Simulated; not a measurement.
The palladium ion Pd+, 45 electrons, occupied as [Ar] 3d10 4s1.75 4p6 4d9 5s0.25 (fractional occupations, a model configuration).

Method: scalar-relativistic Kohn-Sham, r2SCAN, spin-polarised, spherical densities, finite nucleus; open shells are filled with parallel spins first (spin-orbit coupling, left out, can overturn this in heavy ions); meta-GGA in the generalised Kohn-Sham scheme; Fermi nuclear charge, rms radius 4.5318 fm; computed with a radial shooting solver on a logarithmic mesh with Libxc functionals.

Energy parts (hartree):
total: -5045.36028
kinetic: 5233.33359
electron-nucleus: -12171.07663
Hartree: 2036.35963
exchange-correlation: -143.97688

Orbitals (lengths in bohr, moments of r in powers of bohr; r(90%) holds 90 % of the orbital's charge):
orbital  occ.  eigenvalue (hartree)   <1/r>     <r^2>  r(90%)
1s up       1             -890.3573   48.23  0.001372  0.0571
1s down     1             -890.3546   48.23  0.001372  0.0571
2s up       1             -130.9190   10.96   0.02255   0.214
2s down     1             -130.9080   10.96   0.02254   0.214
2p up       3             -117.3227   10.58   0.01778   0.196
2p down     3             -117.3138   10.58   0.01777   0.196
3s up       1             -24.21570   3.840    0.1638   0.557
3s down     1             -24.21054   3.839    0.1638   0.557
3p up       3             -19.70968   3.652    0.1661   0.569
3p down     3             -19.70318   3.651    0.1660   0.569
3d up       5             -12.57176   3.418    0.1526   0.566
3d down     5             -12.56118   3.418    0.1525   0.566
4s up       1              -3.72132   1.448     1.016    1.38
4s down  0.75              -3.66977   1.448     1.017    1.38
4p up       3              -2.42999   1.300     1.238    1.54
4p down     3              -2.37956   1.299     1.241    1.54
4d up       5              -0.60254  0.9491     2.456    2.28
4d down     4              -0.55787  0.9424     2.512    2.31
5s up    0.25              -0.41581  0.4508     9.167    4.20
5s down     0              -0.38785  0.4421     9.522    4.29

The highest occupied level is 5s up at -11.315 eV. Spin moment in Bohr magnetons: 1.5. The electron density at the nucleus is 1.359e+05 e/bohr^3 (large components only). The spin density at the nucleus is 62.39 e/bohr^3 (1s 0.48, 2s -0.31, 3s 0.70, 4s 56.15, 5s 5.36).

Time and hardware: the calculation behind this needed 0.19 s (wall time) on one thread (processor not recorded).
